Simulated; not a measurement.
Program: an electronic-structure code.

input.yaml

```yaml
crystal:
  lattice:
    - [7.67918, 0.0, 0.0]
    - [3.83959, 6.650365, 0.0]
    - [0.0, 0.0, 19.418765]
  atoms:
    - { symbol: H, position: [0.1666667, 0.1666667, 0.0514966] }
    - { symbol: H, position: [0.6666667, 0.1666667, 0.0514966] }
    - { symbol: H, position: [0.1666667, 0.6666667, 0.0514966] }
    - { symbol: H, position: [0.6666667, 0.6666667, 0.0514966] }
    - { symbol: Si, position: [0.1666667, 0.1666667, 0.1287415] }
    - { symbol: Si, position: [0.6666667, 0.1666667, 0.1287415] }
    - { symbol: Si, position: [0.1666667, 0.6666667, 0.1287415] }
    - { symbol: Si, position: [0.6666667, 0.6666667, 0.1287415] }
    - { symbol: Si, position: [-0.16731351, 0.33492188, 0.16421047] }
    - { symbol: Si, position: [0.3354518, 0.32902628, 0.17043387] }
    - { symbol: Si, position: [-0.16253617, 0.82644877, 0.17164678] }
    - { symbol: Si, position: [0.33586284, 0.82691567, 0.17159273] }
    - { symbol: Si, position: [-0.19767856, 0.39614016, 0.28060874] }
    - { symbol: Si, position: [0.27258006, 0.45576095, 0.28860833] }
    - { symbol: Si, position: [-0.21232994, 0.95445196, 0.2942955] }
    - { symbol: Si, position: [0.2603019, 0.95376991, 0.29347036] }
    - { symbol: Si, position: [-0.05140617, 0.10615006, 0.35140041] }
    - { symbol: Si, position: [0.44364678, 0.11469132, 0.28592066] }
    - { symbol: Si, position: [-0.06955012, 0.61496236, 0.28120347] }
    - { symbol: Si, position: [0.45620546, 0.61384708, 0.28195303] }
    - { symbol: Si, position: [0.32372814, 0.27830695, 0.49701682] }
    - { symbol: Cl, position: [0.43206344, -0.01247738, 0.47153583] }
    - { symbol: Cl, position: [0.50819282, 0.37292687, 0.46017681] }
    - { symbol: Cl, position: [0.04677072, 0.44868574, 0.45621686] }
    - { symbol: Cl, position: [0.30559867, 0.30731365, 0.60008869] }
basis:
  ecutwfc: 420.0
kpoints:
  mp_grid: { grid: [2, 2, 1] }
hamiltonian:
  xc: lda
  pseudopotentials: { kind: paw, paw: { folder: soft_1 } }
scf:
  occupations: { method: fermi_dirac, width: 0.02 }
  lower_state_search: "off"
  max_iter: 70
neb:
  images: 2
  f_tol: 0.05
  max_iterations: 8
  order_check: false
  constraints: [{ sites: [0, 1, 2, 3, 4, 5, 6, 7] }]
  final_atoms:
    - { symbol: H, position: [0.16666666, 0.16666666, 0.05149658] }
    - { symbol: H, position: [0.66666664, 0.16666666, 0.05149658] }
    - { symbol: H, position: [0.16666666, 0.66666663, 0.05149658] }
    - { symbol: H, position: [0.66666664, 0.66666663, 0.05149658] }
    - { symbol: Si, position: [0.16666666, 0.16666666, 0.12874145] }
    - { symbol: Si, position: [0.66666664, 0.16666666, 0.12874145] }
    - { symbol: Si, position: [0.16666666, 0.66666663, 0.12874145] }
    - { symbol: Si, position: [0.66666664, 0.66666663, 0.12874145] }
    - { symbol: Si, position: [-0.16620064, 0.33375886, 0.16674386] }
    - { symbol: Si, position: [0.33494914, 0.3334579, 0.16415859] }
    - { symbol: Si, position: [-0.1681779, 0.8319197, 0.17123239] }
    - { symbol: Si, position: [0.33238661, 0.83412437, 0.16543761] }
    - { symbol: Si, position: [-0.15849567, 0.31231138, 0.28681444] }
    - { symbol: Si, position: [0.3405649, 0.33506505, 0.28337109] }
    - { symbol: Si, position: [-0.16610937, 0.84626966, 0.29540735] }
    - { symbol: Si, position: [0.30123413, 0.84644265, 0.28405036] }
    - { symbol: Si, position: [-0.00300455, 0.00365577, 0.34839261] }
    - { symbol: Si, position: [0.48239836, -0.00022002, 0.32180152] }
    - { symbol: Si, position: [0.00310768, 0.49398515, 0.31515188] }
    - { symbol: Si, position: [0.50384763, 0.51224565, 0.31889072] }
    - { symbol: Si, position: [0.37582356, 0.09912477, 0.43560313] }
    - { symbol: Cl, position: [0.51309608, 0.54942445, 0.42511164] }
    - { symbol: Cl, position: [0.58099977, 0.13742978, 0.48898381] }
    - { symbol: Cl, position: [0.09719278, 0.4093934, 0.42926309] }
    - { symbol: Cl, position: [0.26346826, -0.01417761, 0.50577624] }
  spring: -5.0
```

Command:

```bash
$ dft run input.yaml --threads 2 --pin off --max-ram 5120MiB --backend cpu --events-out ev --progress --plain --runs-dir out
```

**Question.** What does the program answer?

**Answer.** The program refused the input.

```
Error: invalid value for `neb.spring`: must be finite and > 0; got -5 eV/Å²
```

Run time: the LDA path search behind this (25 atoms in its input) lasted 0.02 s of wall time on 2 threads of Arm Neoverse V2. The host was shared with other jobs. The program was a development build.
